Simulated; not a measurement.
`CC(O)(F)BCl` + `[CH3][Al]([CH3])[OH]` → `[CH3][Al]([CH3])[O]BCl` + `CC(O)F`  (ligand exchange at a B–C bond)

Computed with an electronic-structure code on PBE0-D4/def2-TZVP structures; ΔE is electronic, products minus reactants. CCSD(T)/CBS adds triple-zeta CCSD(T) − MP2 to the extrapolated MP2 energy (def2 sets, frozen cores). Functionals use def2-TZVPP. B3LYP here is the variant with VWN-RPA as its local correlation; programs differ in this. One conformer a species, not always the lowest. Close contacts that the SMILES don't draw, and that count in the energies: Cl···Al 2.55 Å in `[CH3][Al]([CH3])[O]BCl`.

| level | ΔE (kJ/mol) | difference from CCSD(T)/CBS |
| --- | --- | --- |
| PBE-D4 | -182.1 | 2.4 |
| r2SCAN-D4 | -189.3 | -4.8 |
| PBE0-D4 | -185.7 | -1.2 |
| B3LYP-D4 | -183.0 | 1.5 |
| ωB97X-V | -183.0 | 1.5 |
| ωB97M-V | -186.0 | -1.5 |
| B2PLYP | -183.6 | 0.9 |
| PBE | -180.7 | 3.8 |
| r2SCAN | -188.9 | -4.4 |
| PBE0 | -184.4 | 0.1 |
| B3LYP | -180.7 | 3.8 |
| HF/def2-TZVPP | -186.8 | -2.3 |
| MP2/def2-TZVPP | -187.1 | -2.6 |
| SCS-MP2/def2-TZVPP | -186.1 | -1.6 |
| CCSD/def2-TZVPP | -182.9 | 1.6 |
| CCSD(T)/def2-TZVPP | -184.3 | 0.2 |
| HF/def2-QZVPP | -188.5 | -4.0 |
| MP2/def2-QZVPP | -187.8 | -3.3 |
| SCS-MP2/def2-QZVPP | -186.8 | -2.3 |
| HF/CBS(def2) | -188.7 | -4.2 |
| MP2/CBS(def2) | -187.3 | -2.8 |
| CCSD/CBS(def2) | -183.1 | 1.4 |
| CCSD(T)/CBS | -184.5 | 0 |

Largest T1 diagnostic among the species: 0.012.

From PBE to PBE0 (25 % exact exchange), in def2-TZVPP and without D4, ΔE moves by −3.7 kJ/mol.

CCSD(T)/CBS has its own doubt, a few kJ/mol and more with outer-core shells, so smaller differences from it don't rank the levels.

Wall-clock times of runs on species here (9 to 13 atoms): PBE-D4/def2-TZVPP single point (4 runs), 3 to 11 s each on 2 to 4 threads, plus one NVIDIA H100 GPU for one of the runs; PBE0-D4/def2-TZVP vibrational analysis (2 runs), 3.9 to 4.7 min each on 2 threads. They ran on various AMD EPYC, Arm Neoverse and Intel Xeon processors (where recorded). Some hosts and some GPUs were shared, and the program was a development build.
